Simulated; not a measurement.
Harmonic frequencies (cm⁻¹) at PBE0-D4/def2-TZVP from the program: 82, 93, 110, 235, 377, 511, 722, 727, 946, 951, 957, 995, 2233, 2237, 2238.

Each molecule was computed in one conformer, which needn't be the lowest.

(1) Which molecule is it?
A. `Cl[SiH]1[O][GeH2]1`
B. `C[S][Ge][F]`
C. `[SiH3][O][Ge][Cl]`
D. `[CH3][Ge][F]`

Answers

(1) C.

Wall-clock times of runs on species here: PBE0-D4/def2-TZVP vibrational analysis (4 runs), 39 s to 2.4 min each. They ran on 2 to 4 threads of Intel Xeon Platinum 8488C or Intel Xeon Platinum 8581C (where recorded). Some shared hosts; development build.
